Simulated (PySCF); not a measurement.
H₃BSi, SMILES `B[SiH]` (charge 0, multiplicity 3)

Method: PBE0-D3(BJ)/def2-TZVP in PySCF.

| Quantity | Value |
|---|---|
| highest occupied spin orbital | -6.58 eV |
| dipole moment | 0.169 e·Å |
| total energy | -8595.56 eV |
| cost | roughly 24 core-seconds |

Bonded distances (Å): B1–Si2 1.936, B1–H3 1.192, B1–H4 1.198, Si2–H5 1.498. Bond angles (°): Si2–B1–H3 121.4, Si2–B1–H4 117.0, H3–B1–H4 121.6, B1–Si2–H5 122.7.
Charge 0, spin multiplicity 3.
